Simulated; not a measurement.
Reactions of C$_{2}$H$_{10}$Si$_{3}$ (`C[SiH2]C1[SiH2][SiH2]1`).

Computed with an electronic-structure code on PBE0-D4/def2-TZVP structures; ΔE is electronic, products minus reactants. CCSD(T)/CBS adds triple-zeta CCSD(T) − MP2 to the extrapolated MP2 energy (def2 sets, frozen cores). This one scheme is used for every species, atoms too. Open shells (•) are unrestricted, without spin–orbit coupling. Spin–orbit coupling would lower the free atoms: a little for C, Si. def2 core potentials past Kr. For Te outer-core shells are correlated without core-valence functions, so the limit isn't a true one: a few kJ/mol of doubt a bond, and 10 to 20 or more in all where bonds break to atoms. One conformer a species, not always the lowest. Close contacts that the SMILES don't draw, and that count in the energies: H···Si 1.62 Å in `C[SiH2]C1[SiH2][SiH2]1`; H···Si 1.61 Å in `ClC1[SiH2][SiH2]1`.

(1) Order these by ΔE at CCSD(T)/CBS, lowest first. (Estimate.)
A. `C[SiH2]C1[SiH2][SiH2]1` + CH₃OH → `COC1[SiH2][SiH2]1` + `C[SiH3]`
B. `C[SiH2]C1[SiH2][SiH2]1` → 2 C• + 10 H• + 3 Si•
C. `C[SiH2]C1[SiH2][SiH2]1` → `C1[SiH2][SiH2]1` + `C[SiH]`
D. `C[SiH2]C1[SiH2][SiH2]1` + `BO` → `BO[SiH2]C` + `C1[SiH2][SiH2]1`
E. `C[SiH2]C1[SiH2][SiH2]1` + PH₃ → `C[SiH2]P` + `C1[SiH2][SiH2]1`
F. `C[SiH2]C1[SiH2][SiH2]1` + `[SiH3][TeH]` → `C[SiH2][Te][SiH3]` + `C1[SiH2][SiH2]1`
G. `C[SiH2]C1[SiH2][SiH2]1` + HCl → `ClC1[SiH2][SiH2]1` + `C[SiH3]`
H. `C[SiH2]C1[SiH2][SiH2]1` + `Cl[SiH2]Cl` → `C[SiH2][SiH](Cl)Cl` + `C1[SiH2][SiH2]1`

Largest T1 diagnostic: 0.015, for `ClC1[SiH2][SiH2]1`.

Results:

(1) D (-103.7 kJ/mol), F (-85.6 kJ/mol), E (-34.7 kJ/mol), H (-16.8 kJ/mol), A (+90.0 kJ/mol), G (+100.3 kJ/mol), C (+220.7 kJ/mol), B (+5003.9 kJ/mol).

Wall-clock times of runs on species here (2 to 15 atoms): PBE0-D4/def2-TZVP relaxation (16 runs), 0.65 to 82 s each on 2 to 4 threads, plus one NVIDIA H100 GPU for one of the runs; PBE0-D4/def2-TZVP vibrational analysis (15 runs), 1.5 s to 3 min each on 2 to 4 threads. They ran on various AMD EPYC, Arm Neoverse and Intel Xeon processors (where recorded). Some hosts and some GPUs were shared, so the times are rough. The program was a development build.
